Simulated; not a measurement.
## Molecular dynamics of C2H9NOSi2

input.yaml

```yaml
crystal:
  periodic: [false, false, false]
  atoms:
    - { symbol: C, position_ang: [-2.186845, 0.748913, 1.775177] }
    - { symbol: "N", position_ang: [-1.320821, -0.18636, 1.309552] }
    - { symbol: Si, position_ang: [-0.947612, -0.674834, -0.426892] }
    - { symbol: O, position_ang: [-1.56014, -2.251523, -0.721973] }
    - { symbol: Si, position_ang: [1.282752, -0.421107, -0.842013] }
    - { symbol: C, position_ang: [1.919207, 1.258894, -0.280982] }
    - { symbol: H, position_ang: [-2.791046, 1.359901, 1.02859] }
    - { symbol: H, position_ang: [-1.404057, -0.012641, 2.504077] }
    - { symbol: H, position_ang: [-1.776874, 0.187649, -1.251429] }
    - { symbol: H, position_ang: [-0.975151, -2.869823, -0.153436] }
    - { symbol: H, position_ang: [1.53796, -0.572448, -2.258621] }
    - { symbol: H, position_ang: [2.029958, -1.458036, -0.163005] }
    - { symbol: H, position_ang: [2.995007, 1.354292, -0.477502] }
    - { symbol: H, position_ang: [1.763379, 1.408635, 0.79498] }
    - { symbol: H, position_ang: [1.412482, 2.07789, -0.807222] }
basis:
  gaussian: { orbitals: STO-3G }
hamiltonian:
  xc: b3lyp
md:
  timestep: 0.5
  n_steps: 200
  ensemble: nve
  temperature: 100.0
  initial_velocities: maxwell_boltzmann
  seed: 11380
```

Run as:

```bash
$ dft run input.yaml --threads 1 --pin off --max-ram 2048MiB --backend cpu --events-out ev --progress --plain --runs-dir out
```

It starts at the highest image of a converged band. Of that band: Neighbouring images differ by up to 2.6 eV, so the band resolves the path poorly. A vibrational analysis at the climbing image gives one clearly imaginary mode, 2109i cm⁻¹: a first-order saddle point.

Output, in part (one step line in 4, the closing report, with atoms numbered from 0):

```
md step     0: t =     0.00 fs  T =   100.0 K  F+E_penalty+E_count = -21252.68549742 eV  E_kin = 0.168038 eV  conserved = -21252.51745943 eV  (23 SCF iters)
md step     4: t =     2.00 fs  T =    69.3 K  F+E_penalty+E_count = -21252.63307658 eV  E_kin = 0.116447 eV  conserved = -21252.51662978 eV  (22 SCF iters)
md step     8: t =     4.00 fs  T =    56.5 K  F+E_penalty+E_count = -21252.61155389 eV  E_kin = 0.094914 eV  conserved = -21252.51663963 eV  (22 SCF iters)
md step    12: t =     6.00 fs  T =    68.4 K  F+E_penalty+E_count = -21252.63206451 eV  E_kin = 0.114994 eV  conserved = -21252.51707094 eV  (23 SCF iters)
md step    16: t =     8.00 fs  T =    62.1 K  F+E_penalty+E_count = -21252.62089788 eV  E_kin = 0.104281 eV  conserved = -21252.51661697 eV  (23 SCF iters)
md step    20: t =    10.00 fs  T =    92.0 K  F+E_penalty+E_count = -21252.67074370 eV  E_kin = 0.154570 eV  conserved = -21252.51617418 eV  (28 SCF iters)
md step    24: t =    12.00 fs  T =   238.2 K  F+E_penalty+E_count = -21252.91534606 eV  E_kin = 0.400234 eV  conserved = -21252.51511207 eV  (29 SCF iters)
md step    28: t =    14.00 fs  T =   652.7 K  F+E_penalty+E_count = -21253.61269377 eV  E_kin = 1.096803 eV  conserved = -21252.51589115 eV  (27 SCF iters)
md step    32: t =    16.00 fs  T =  1229.3 K  F+E_penalty+E_count = -21254.58848772 eV  E_kin = 2.065767 eV  conserved = -21252.52272038 eV  (26 SCF iters)
md step    36: t =    18.00 fs  T =  1275.4 K  F+E_penalty+E_count = -21254.66668834 eV  E_kin = 2.143120 eV  conserved = -21252.52356870 eV  (28 SCF iters)
md step    40: t =    20.00 fs  T =   768.8 K  F+E_penalty+E_count = -21253.80994290 eV  E_kin = 1.291934 eV  conserved = -21252.51800919 eV  (28 SCF iters)
md step    44: t =    22.00 fs  T =   409.9 K  F+E_penalty+E_count = -21253.20530046 eV  E_kin = 0.688706 eV  conserved = -21252.51659402 eV  (28 SCF iters)
md step    48: t =    24.00 fs  T =   340.4 K  F+E_penalty+E_count = -21253.09498158 eV  E_kin = 0.572077 eV  conserved = -21252.52290439 eV  (28 SCF iters)
md step    52: t =    26.00 fs  T =   459.9 K  F+E_penalty+E_count = -21253.28582673 eV  E_kin = 0.772815 eV  conserved = -21252.51301221 eV  (27 SCF iters)
md step    56: t =    28.00 fs  T =  1054.4 K  F+E_penalty+E_count = -21254.29975395 eV  E_kin = 1.771849 eV  conserved = -21252.52790445 eV  (25 SCF iters)
md step    60: t =    30.00 fs  T =   808.6 K  F+E_penalty+E_count = -21253.87660595 eV  E_kin = 1.358826 eV  conserved = -21252.51778034 eV  (28 SCF iters)
md step    64: t =    32.00 fs  T =   747.6 K  F+E_penalty+E_count = -21253.77329631 eV  E_kin = 1.256303 eV  conserved = -21252.51699287 eV  (28 SCF iters)
md step    68: t =    34.00 fs  T =  1004.4 K  F+E_penalty+E_count = -21254.21567711 eV  E_kin = 1.687776 eV  conserved = -21252.52790127 eV  (27 SCF iters)
md step    72: t =    36.00 fs  T =   331.8 K  F+E_penalty+E_count = -21253.06445226 eV  E_kin = 0.557487 eV  conserved = -21252.50696523 eV  (27 SCF iters)
md step    76: t =    38.00 fs  T =   668.8 K  F+E_penalty+E_count = -21253.66088468 eV  E_kin = 1.123842 eV  conserved = -21252.53704282 eV  (27 SCF iters)
md step    80: t =    40.00 fs  T =   421.2 K  F+E_penalty+E_count = -21253.22174514 eV  E_kin = 0.707699 eV  conserved = -21252.51404638 eV  (27 SCF iters)
md step    84: t =    42.00 fs  T =   636.6 K  F+E_penalty+E_count = -21253.58693001 eV  E_kin = 1.069794 eV  conserved = -21252.51713632 eV  (28 SCF iters)
md step    88: t =    44.00 fs  T =  1220.6 K  F+E_penalty+E_count = -21254.57633700 eV  E_kin = 2.051155 eV  conserved = -21252.52518201 eV  (27 SCF iters)
md step    92: t =    46.00 fs  T =  1077.6 K  F+E_penalty+E_count = -21254.33357844 eV  E_kin = 1.810752 eV  conserved = -21252.52282691 eV  (27 SCF iters)
md step    96: t =    48.00 fs  T =   631.0 K  F+E_penalty+E_count = -21253.58072706 eV  E_kin = 1.060297 eV  conserved = -21252.52043009 eV  (28 SCF iters)
md step   100: t =    50.00 fs  T =   374.1 K  F+E_penalty+E_count = -21253.14623836 eV  E_kin = 0.628670 eV  conserved = -21252.51756837 eV  (28 SCF iters)
md step   104: t =    52.00 fs  T =   322.0 K  F+E_penalty+E_count = -21253.05633063 eV  E_kin = 0.541147 eV  conserved = -21252.51518377 eV  (28 SCF iters)
md step   108: t =    54.00 fs  T =   781.7 K  F+E_penalty+E_count = -21253.83318500 eV  E_kin = 1.313508 eV  conserved = -21252.51967736 eV  (28 SCF iters)
md step   112: t =    56.00 fs  T =  1181.3 K  F+E_penalty+E_count = -21254.50731085 eV  E_kin = 1.985034 eV  conserved = -21252.52227674 eV  (27 SCF iters)
md step   116: t =    58.00 fs  T =  1060.3 K  F+E_penalty+E_count = -21254.30320057 eV  E_kin = 1.781780 eV  conserved = -21252.52142035 eV  (27 SCF iters)
md step   120: t =    60.00 fs  T =   646.8 K  F+E_penalty+E_count = -21253.60339183 eV  E_kin = 1.086883 eV  conserved = -21252.51650890 eV  (28 SCF iters)
md step   124: t =    62.00 fs  T =   476.1 K  F+E_penalty+E_count = -21253.31840704 eV  E_kin = 0.800069 eV  conserved = -21252.51833826 eV  (28 SCF iters)
md step   128: t =    64.00 fs  T =   380.7 K  F+E_penalty+E_count = -21253.15800088 eV  E_kin = 0.639667 eV  conserved = -21252.51833339 eV  (28 SCF iters)
md step   132: t =    66.00 fs  T =   459.0 K  F+E_penalty+E_count = -21253.28837280 eV  E_kin = 0.771311 eV  conserved = -21252.51706163 eV  (27 SCF iters)
md step   136: t =    68.00 fs  T =   795.5 K  F+E_penalty+E_count = -21253.85832545 eV  E_kin = 1.336687 eV  conserved = -21252.52163881 eV  (27 SCF iters)
md step   140: t =    70.00 fs  T =   876.2 K  F+E_penalty+E_count = -21253.99203962 eV  E_kin = 1.472327 eV  conserved = -21252.51971240 eV  (28 SCF iters)
md step   144: t =    72.00 fs  T =   915.3 K  F+E_penalty+E_count = -21254.05648979 eV  E_kin = 1.537992 eV  conserved = -21252.51849752 eV  (27 SCF iters)
md step   148: t =    74.00 fs  T =   966.9 K  F+E_penalty+E_count = -21254.15169819 eV  E_kin = 1.624716 eV  conserved = -21252.52698178 eV  (24 SCF iters)
md step   152: t =    76.00 fs  T =   518.2 K  F+E_penalty+E_count = -21253.38294381 eV  E_kin = 0.870826 eV  conserved = -21252.51211817 eV  (28 SCF iters)
md step   156: t =    78.00 fs  T =   586.1 K  F+E_penalty+E_count = -21253.50970507 eV  E_kin = 0.984875 eV  conserved = -21252.52482989 eV  (28 SCF iters)
md step   160: t =    80.00 fs  T =   410.9 K  F+E_penalty+E_count = -21253.20538752 eV  E_kin = 0.690391 eV  conserved = -21252.51499691 eV  (28 SCF iters)
md step   164: t =    82.00 fs  T =   724.5 K  F+E_penalty+E_count = -21253.73665579 eV  E_kin = 1.217457 eV  conserved = -21252.51919903 eV  (28 SCF iters)
md step   168: t =    84.00 fs  T =  1098.5 K  F+E_penalty+E_count = -21254.37346038 eV  E_kin = 1.845846 eV  conserved = -21252.52761433 eV  (28 SCF iters)
md step   172: t =    86.00 fs  T =   769.3 K  F+E_penalty+E_count = -21253.80456160 eV  E_kin = 1.292721 eV  conserved = -21252.51184063 eV  (28 SCF iters)
md step   176: t =    88.00 fs  T =   878.8 K  F+E_penalty+E_count = -21254.00208711 eV  E_kin = 1.476663 eV  conserved = -21252.52542443 eV  (28 SCF iters)
md step   180: t =    90.00 fs  T =   645.6 K  F+E_penalty+E_count = -21253.60327147 eV  E_kin = 1.084904 eV  conserved = -21252.51836779 eV  (28 SCF iters)
md step   184: t =    92.00 fs  T =   504.4 K  F+E_penalty+E_count = -21253.36494017 eV  E_kin = 0.847527 eV  conserved = -21252.51741346 eV  (25 SCF iters)
md step   188: t =    94.00 fs  T =   688.6 K  F+E_penalty+E_count = -21253.67940559 eV  E_kin = 1.157063 eV  conserved = -21252.52234211 eV  (28 SCF iters)
md step   192: t =    96.00 fs  T =   807.2 K  F+E_penalty+E_count = -21253.87674583 eV  E_kin = 1.356371 eV  conserved = -21252.52037472 eV  (28 SCF iters)
md step   196: t =    98.00 fs  T =   797.9 K  F+E_penalty+E_count = -21253.85937178 eV  E_kin = 1.340706 eV  conserved = -21252.51866553 eV  (28 SCF iters)
md step   200: t =   100.00 fs  T =   862.5 K  F+E_penalty+E_count = -21253.96773624 eV  E_kin = 1.449291 eV  conserved = -21252.51844552 eV  (25 SCF iters)
Total energy: -21253.96796185 eV, -781.0689161411 hartree
Atom 0 at    -2.193305     0.823465     1.886640 Å, force    -0.845192     0.816707    -0.777810 eV/Å
Atom 1 at    -1.469186    -0.165756     1.315316 Å, force     3.326282    -3.169827    -2.361413 eV/Å
Atom 2 at    -0.957099    -0.683113    -0.437796 Å, force    -0.835330     0.388017    -0.240539 eV/Å
Atom 3 at    -1.559495    -2.280562    -0.714980 Å, force     0.760440     0.039157     0.494622 eV/Å
Atom 4 at     1.302417    -0.412708    -0.826252 Å, force     0.164879     0.180735     0.152761 eV/Å
Atom 5 at     1.979021     1.281005    -0.326732 Å, force    -0.309242    -0.345014     0.115263 eV/Å
Atom 6 at    -2.707038     1.420569     0.902178 Å, force     1.346770    -1.560624     1.856905 eV/Å
Atom 7 at    -0.757461    -0.970922     1.774485 Å, force    -2.813115     3.139348     1.100043 eV/Å
Atom 8 at    -1.749648     0.054077    -1.373301 Å, force    -0.228001     0.519416    -0.207679 eV/Å
Atom 9 at    -0.875042    -2.872089    -0.215946 Å, force    -0.368210    -0.062979    -0.180533 eV/Å
Atom 10 at     1.635345    -0.595691    -2.229288 Å, force    -0.246539    -0.138349     0.130673 eV/Å
Atom 11 at     2.010762    -1.424533    -0.071942 Å, force     0.022397    -0.049745    -0.040920 eV/Å
Atom 12 at     3.043373     1.369438    -0.563864 Å, force     0.140108    -0.094917    -0.075586 eV/Å
Atom 13 at     1.869011     1.439742     0.754837 Å, force    -0.072917     0.176212    -0.096045 eV/Å
Atom 14 at     1.454429     2.074279    -0.870150 Å, force    -0.042328     0.161864     0.130258 eV/Å
Dipole moment:     0.653585    -0.371426    -0.376170 e Å
```

The run went to its last step. The conserved energy stayed within 1.4 meV per atom of its start (net change -0.066 meV per atom), so there is no drift, though single steps change it by up to 23 meV in the whole system, a sign of fast motions only just resolved. The system heated up, since it started high on the potential surface and ran downhill. A run of 0.1 ps of so small a system gives no equilibrium averages. The orbitals stay closed-shell, which can raise the energy where a bond breaks towards radicals; this wasn't checked here. Limits of this set-up: minimal basis.

The step under study would form N2–H8 and break C1–H8. These pairs go: N2–H8 1.21 → 1.17 Å, C1–H8 1.31 → 2.30 Å. In the last frame they stand as after the step (other bonds may differ from the relaxed reactants and products). It ends as one piece, C2H9NOSi2. Pairs count as bonded within 1.25 times the sum of covalent radii (0.12 Å more for H–H).

Last frame:

```xyz
15
Properties=species:S:1:pos:R:3
C -2.193 0.824 1.887
N -1.469 -0.166 1.315
Si -0.957 -0.683 -0.438
O -1.560 -2.281 -0.715
Si 1.302 -0.413 -0.826
C 1.979 1.281 -0.327
H -2.707 1.421 0.902
H -0.757 -0.971 1.774
H -1.750 0.054 -1.373
H -0.875 -2.872 -0.216
H 1.635 -0.596 -2.229
H 2.011 -1.425 -0.072
H 3.043 1.369 -0.564
H 1.869 1.440 0.755
H 1.454 2.074 -0.870
```

Run time: 7.5 min on 1 thread of AMD EPYC 9R45 96-Core Processor (Zen 5), on a shared host, peak memory 0.14 GiB.
